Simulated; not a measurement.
Species: Ba+. Configuration: [Xe] 6s0.5 5d0.5 (fractional occupations, a model configuration). Calculated with a radial shooting solver on a logarithmic mesh with Libxc functionals: scalar-relativistic Kohn-Sham, PW91, spin-unpolarised, spherical densities, point nucleus.

Radial electron density D(r) = 4 pi r^2 rho(r):

| r (bohr) | D(r) (e/bohr) |
|---|---|
| 0.004832 | 27.85 |
| 0.006548 | 40.01 |
| 0.008946 | 54.13 |
| 0.01212 | 66.44 |
| 0.01656 | 73.09 |
| 0.02245 | 71.14 |
| 0.03042 | 65.15 |
| 0.04156 | 66.90 |
| 0.05633 | 82.40 |
| 0.07695 | 95.73 |
| 0.1043 | 85.30 |
| 0.1413 | 69.62 |
| 0.1931 | 78.01 |
| 0.2617 | 76.23 |
| 0.3547 | 42.42 |
| 0.4845 | 28.50 |
| 0.6567 | 32.86 |
| 0.8971 | 20.01 |
| 1.216 | 9.238 |
| 1.648 | 6.649 |
| 2.251 | 3.565 |
| 3.051 | 1.104 |
| 4.135 | 0.3219 |
| 5.649 | 0.1030 |
| 7.656 | 0.01948 |
| 10.46 | 0.0009769 |

D(r) has 4 maxima, at r = 0.0179, 0.0788, 0.225, 0.626 bohr, and minima at 0.0346, 0.148, 0.462 bohr, inside which lie 1.97, 11.20, 28.97 electrons.

The run behind this needed 0.15 s on one thread (processor not recorded).
